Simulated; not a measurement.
Values are calculated unless marked as measured or tabulated.
Hg XXIV, configuration [Kr] 4d9.75 4f11 5s0.25 (fractional occupations, a model configuration). Code: a radial shooting solver on a logarithmic mesh with Libxc functionals. Model: scalar-relativistic Kohn-Sham, BLYP, spin-polarised, spherical densities, point nucleus; open shells are filled with parallel spins first (spin-orbit coupling, left out, can overturn this in heavy ions).

Normalised radial functions P(r) = r R(r), r in bohr:

r           5s up
0.001208   0.1225
0.001373   0.1337
0.00156    0.1457
0.001787   0.1591
0.002031   0.1724
0.002309   0.1860
0.002645   0.2009
0.003006   0.2148
0.003444   0.2293
0.003914   0.2421
0.004449   0.2537
0.005097   0.2638
0.005793   0.2705
0.006584   0.2735
0.007543   0.2714
0.008573   0.2633
0.009744   0.2480
0.01116    0.2224
0.01269    0.1884
0.01442    0.1440
0.01652    0.0849
0.01878    0.0185
0.02134   -0.0569
0.02445   -0.1435
0.02779   -0.2265
0.03158   -0.3044
0.03618   -0.3725
0.04113   -0.4128
0.04712   -0.4190
0.05355   -0.3811
0.06086   -0.2951
0.06973   -0.1515
0.07925    0.0235
0.09007    0.2179
0.1032     0.4134
0.1173     0.5492
0.1333     0.6006
0.1527     0.5314
0.1736     0.3407
0.1973     0.0485
0.226     -0.3156
0.2569    -0.6281
0.292     -0.8247
0.3345    -0.8297
0.3802    -0.6125
0.4321    -0.2075
0.495      0.3390
0.5626     0.8443
0.6446     1.2436
0.7326     1.4095
0.8327     1.3554
0.954      1.1108
1.084      0.7976
1.232      0.4961
1.412      0.2528
1.605      0.1119
1.824      0.0406
2.089      0.0109
2.375      0.0025

5s up: eigenvalue -639.85 eV, 4 radial nodes at r = 0.0194, 0.0780, 0.201, 0.456 bohr, <r> = 0.771 bohr, 90 % of the charge inside 1.07 bohr.

The run behind this took 0.31 s (wall time) on one thread (processor not recorded).
